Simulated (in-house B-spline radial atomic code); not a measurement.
Whole-atom quantities along the 38-electron series, configuration [Kr] 4d2. Breit and QED terms are first order and not part of the total energy; the density at the nucleus is averaged over the nuclear charge. Computed with a radial B-spline atomic code at the basis-set limit: Dirac-Hartree-Fock, average of the configuration, finite nuclei.

| ion | Z | E/Z² (Eh) | Σ<r²> (bohr²) | n(0)/Z³ (bohr⁻³) | Lamb diamagnetic shielding (ppm) | repulsion over attraction | Breit energy (eV) | self-energy (eV) | vacuum polarisation (eV) | Dirac less non-relativistic energy (Eh) |
| --- | --- | --- | --- | --- | --- | --- | --- | --- | --- | --- |
| Ta35+ | 73 | -2.8001 | 2.8809 | 3.1078 | 8524.73 | 0.09434 | 431.8 | 362.38 | -64.353 | -818.75 |
| W36+ | 74 | -2.8134 | 2.7684 | 3.2305 | 8688.37 | 0.093025 | 452.36 | 381.81 | -68.782 | -870.6 |
| Re37+ | 75 | -2.8267 | 2.6621 | 3.3621 | 8853.93 | 0.091734 | 473.62 | 402.11 | -73.49 | -925.1 |
| Os38+ | 76 | -2.84 | 2.5616 | 3.4917 | 9021.43 | 0.090467 | 495.61 | 423.3 | -78.479 | -982.31 |
| Ir39+ | 77 | -2.8532 | 2.4664 | 3.641 | 9191.06 | 0.089222 | 518.34 | 445.43 | -83.796 | -1042.43 |
| Pt40+ | 78 | -2.8664 | 2.3763 | 3.7898 | 9362.8 | 0.087999 | 541.82 | 468.53 | -89.431 | -1105.51 |
| Au41+ | 79 | -2.8796 | 2.2908 | 3.9506 | 9536.79 | 0.086796 | 566.09 | 492.66 | -95.423 | -1171.7 |
| Hg42+ | 80 | -2.8928 | 2.2096 | 4.115 | 9713.07 | 0.085614 | 591.15 | 517.86 | -101.78 | -1241.1 |
| Tl43+ | 81 | -2.906 | 2.1324 | 4.2936 | 9891.8 | 0.084452 | 617.04 | 544.17 | -108.54 | -1313.89 |
| Pb44+ | 82 | -2.9191 | 2.059 | 4.4774 | 10073 | 0.083308 | 643.76 | 571.64 | -115.72 | -1390.16 |
| Bi45+ | 83 | -2.9323 | 1.9891 | 4.6733 | 10256.9 | 0.082182 | 671.35 | 600.32 | -123.35 | -1470.08 |
| Po46+ | 84 | -2.9455 | 1.9225 | 4.8715 | 10443.4 | 0.081074 | 699.82 | 630.25 | -131.44 | -1553.76 |
| At47+ | 85 | ? | ? | ? | ? | ? | ? | ? | ? | ? |
| Rn48+ | 86 | -2.9721 | 1.7984 | 5.2797 | 10824.9 | 0.07891 | 759.49 | 694.08 | -149.13 | -1732.99 |
| Fr49+ | 87 | ? | ? | ? | ? | ? | ? | ? | ? | ? |
| Ra50+ | 88 | -2.9988 | 1.6851 | 5.7811 | 11219.2 | 0.076804 | 823.04 | 763.67 | -169.22 | -1929.59 |
| Ac51+ | 89 | -3.0123 | 1.6322 | 6.0913 | 11421.6 | 0.075771 | 856.34 | 800.82 | -180.33 | -2034.99 |
| Th52+ | 90 | ? | ? | ? | ? | ? | ? | ? | ? | ? |
| Pa53+ | 91 | -3.0395 | 1.5329 | 6.6934 | 11836.8 | 0.073749 | 926.08 | 880.16 | -204.55 | -2260.14 |
| U54+ | 92 | -3.0532 | 1.4864 | 6.9249 | 12049.2 | 0.072763 | 962.52 | 922.52 | -217.57 | -2379.87 |
| Np55+ | 93 | -3.0672 | 1.4418 | 7.3609 | 12267.4 | 0.071778 | 1000.25 | 966.9 | -231.98 | -2506.29 |
| Pu56+ | 94 | -3.081 | 1.399 | 7.624 | 12488 | 0.070816 | 1039 | 1013.29 | -246.74 | -2637.12 |
| Am57+ | 95 | -3.0952 | 1.3579 | 8.0136 | 12714 | 0.069858 | 1079.04 | 1061.84 | -262.8 | -2774.6 |

**Question.** Fill in the row of At47+.

**Answer.** E/Z² (Eh): -2.9588; Σ<r²> (bohr²): 1.859; n(0)/Z³ (bohr⁻³): 5.1084; Lamb diamagnetic shielding (ppm): 10633; repulsion over attraction: 0.079982; Breit energy (eV): 729.21; self-energy (eV): 661.5; vacuum polarisation (eV): -140.09; Dirac less non-relativistic energy (Eh): -1641.53.

**Question.** Fill in the row of Fr49+.

**Answer.** E/Z² (Eh): -2.9854; Σ<r²> (bohr²): 1.7405; n(0)/Z³ (bohr⁻³): 5.5287; Lamb diamagnetic shielding (ppm): 11020.5; repulsion over attraction: 0.077849; Breit energy (eV): 790.77; self-energy (eV): 728.12; vacuum polarisation (eV): -158.88; Dirac less non-relativistic energy (Eh): -1829.09.

**Question.** Fill in the row of Th52+.

**Answer.** E/Z² (Eh): -3.0258; Σ<r²> (bohr²): 1.5815; n(0)/Z³ (bohr⁻³): 6.3238; Lamb diamagnetic shielding (ppm): 11626.8; repulsion over attraction: 0.074757; Breit energy (eV): 890.63; self-energy (eV): 839.6; vacuum polarisation (eV): -191.9; Dirac less non-relativistic energy (Eh): -2144.68.

**Question.** With what power of Z does the column «vacuum polarisation (eV)» change over this range?

**Answer.** A fit of the logarithm of its size against log Z from Z = 73 to 95 has slope 5.33.

Time and hardware: 46 timed runs behind this needed 0.04 to 1.1 s of wall time each (median 0.28 s), on one thread (processor not recorded).
